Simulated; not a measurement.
CH6N2OSSi, SMILES `N[C@@H]1N[Si@@H](O)S1`. Charge 0, multiplicity 1. Geometry: relaxed with PBE0-D4/def2-TZVP. It is one conformer, not always the lowest.

```xyz
12

N    -0.757    1.925    0.516
C     0.226    0.943    0.257
N    -0.125    0.092   -0.846
Si   -0.070   -1.479   -0.173
O     1.001   -2.551   -0.789
S     0.483   -0.416    1.580
H    -1.650    1.505    0.741
H    -0.485    2.557    1.257
H     1.195    1.441    0.152
H    -0.416    0.521   -1.708
H    -1.321   -2.264   -0.180
H     1.920   -2.273   -0.807
```

(1) What is the dipole moment at ωB97M-V/def2-TZVPP? (Best estimate.)

(2) And with PBE, r2SCAN, B3LYP? (Estimate.)

(3) Give the Mulliken charges with ωB97M-V, B3LYP, r2SCAN in def2-TZVPP. (Best estimate.)

Answers

(1) Computed: 1.98 D, with components (0.21, 1.82, -0.74) D in this frame, pointing from negative to positive charge.

(2) The calculation gave: PBE 2.13 D, r2SCAN 2.17 D, B3LYP 2.03 D.

(3) The program gave:
| atom | ωB97M-V | B3LYP | r2SCAN |
| --- | --- | --- | --- |
| N1 | -0.26 | -0.30 | -0.32 |
| C2 | 0.12 | 0.20 | 0.30 |
| N3 | -0.32 | -0.36 | -0.41 |
| Si4 | 0.49 | 0.57 | 0.60 |
| O5 | -0.36 | -0.38 | -0.40 |
| S6 | -0.27 | -0.33 | -0.35 |
| H7 | 0.12 | 0.14 | 0.15 |
| H8 | 0.11 | 0.13 | 0.14 |
| H9 | 0.13 | 0.11 | 0.06 |
| H10 | 0.10 | 0.12 | 0.14 |
| H11 | -0.04 | -0.09 | -0.10 |
| H12 | 0.18 | 0.19 | 0.20 |

B3LYP here is the variant with VWN-RPA as its local correlation; programs differ in this.

Wall-clock times of runs on this molecule (12 atoms): PBE0-D4/def2-TZVPP single point, 2.7 s; wB97M-V/def2-TZVPP single point, 6.5 s; PBE0-D4/def2-TZVP relaxation, 23 s. They ran on one NVIDIA H100 GPU, with 2 threads of AMD EPYC 7R13. The hosts and some GPUs were shared with other jobs. The program was a development build.
